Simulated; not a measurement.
Lr93+, 10 electrons, occupied as [He] 2s2 2p5.5 3p0.5 (fractional occupations, a model configuration). Calculated with a radial shooting solver on a logarithmic mesh with Libxc functionals: scalar-relativistic Kohn-Sham, r2SCAN, spin-polarised, spherical densities, finite nucleus; open shells are filled with parallel spins first (spin-orbit coupling, left out, can overturn this in heavy ions); meta-GGA in the generalised Kohn-Sham scheme; Fermi nuclear charge, rms radius 5.95 fm (estimated from 0.836 A^(1/3) + 0.57 fm).

Local quantities along the radius. ELF = 1/(1 + alpha^2) is the electron localisation function; alpha = (tau - tau_W)/tau_unif compares the Pauli kinetic energy density with that of the uniform gas (summed over spins); r v_xc is r times the local exchange-correlation potential of spin up (hartree bohr, multiplicative part alone). tau is taken from the large components.

r (bohr)	ELF	alpha	r v_xc
0.0005426	1.000	0.01040	-0.1573
0.0006734	1.000	0.01154	-0.1727
0.0008291	1.000	0.01292	-0.1909
0.001029	1.000	0.01477	-0.2134
0.001267	1.000	0.01712	-0.2388
0.001572	1.000	0.02041	-0.2692
0.001952	0.999	0.02502	-0.3036
0.002403	0.999	0.03141	-0.3406
0.002982	0.998	0.04136	-0.3827
0.003672	0.997	0.05635	-0.4263
0.004557	0.993	0.08203	-0.4746
0.00561	0.985	0.1250	-0.5241
0.006963	0.959	0.2069	-0.5794
0.008573	0.887	0.3565	-0.6259
0.01064	0.706	0.6447	-0.6058
0.0131	0.464	1.075	-0.5345
0.01626	0.318	1.463	-0.5923
0.02002	0.344	1.380	-0.7029
0.02484	0.525	0.9508	-0.8234
0.03083	0.730	0.6088	-0.9385
0.03796	0.832	0.4486	-0.9890
0.04712	0.859	0.4054	-1.028
0.05801	0.813	0.4790	-0.9935
0.072	0.589	0.8354	-0.6099
0.08864	0.202	1.990	-0.4404
0.11	0.083	3.325	-0.5096
0.1355	0.121	2.694	-0.5390
0.1681	0.123	2.672	-0.3403
0.207	0.044	4.677	-0.1663
0.2569	0.005	14.27	-0.1047
0.3163	0.000	71.17	-0.04310
0.3925	0.000	724.2	-0.008146

On this mesh the ELF has minima near r = 0.018, 0.11 bohr, which separate the shells, and maxima near 0.047 (0.86), 0.15 (0.14).

The calculation behind this needed 0.11 s (wall time) on one thread (processor not recorded).
